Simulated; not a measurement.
Cf54+, configuration [Kr] 4d8.

All-electron calculation, scalar-relativistic Kohn-Sham, PBEsol, spin-polarised, spherical densities, finite nucleus; open shells are filled with parallel spins first (spin-orbit coupling, left out, can overturn this in heavy ions); Fermi nuclear charge, rms radius 5.84 fm (estimated from 0.836 A^(1/3) + 0.57 fm). Program: a radial shooting solver on a logarithmic mesh with Libxc functionals.

Energy parts (hartree):
part                       energy
total                 -30773.7944
kinetic                37620.9754
electron-nucleus      -74158.2623
Hartree                 6168.2316
exchange-correlation    -404.7392

Orbitals (lengths in bohr, moments of r in powers of bohr):
orbital	occ.	eigenvalue (hartree)	<r^2>
1s up	1	-5080.844	0.0002181
1s down	1	-5080.841	0.0002181
2s up	1	-1057.371	0.003228
2s down	1	-1057.258	0.003227
2p up	3	-877.4822	0.002990
2p down	3	-877.3816	0.002990
3s up	1	-346.9549	0.02037
3s down	1	-346.8908	0.02037
3p up	3	-297.4015	0.02226
3p down	3	-297.3315	0.02225
3d up	5	-259.2663	0.01851
3d down	5	-259.1663	0.01850
4s up	1	-155.8082	0.08275
4s down	1	-155.5606	0.08277
4p up	3	-138.0474	0.09376
4p down	3	-137.8055	0.09381
4d up	5	-122.9724	0.09433
4d down	3	-122.7279	0.09440

The highest occupied level is 4d down at -3339.6 eV. Summed over all electrons, <r^2> = 1.867 bohr^2, which gives a Langevin (diamagnetic) susceptibility term of -1.48 x 10^-6 cm^3/mol. For comparison, the ionisation energy in NIST's Atomic Spectra Database is 3340 eV (theoretical). In exact Kohn-Sham theory the highest level is minus the ionisation energy, but local and semilocal functionals leave it too shallow, through self-interaction and a potential that decays too fast; potentials with the right tail come closer. Spin moment in Bohr magnetons: 2. The electron density at the nucleus is 1.147e+07 e/bohr^3 (large components only).

Run time: the calculation behind this took 0.17 s of wall time on one thread (processor not recorded).
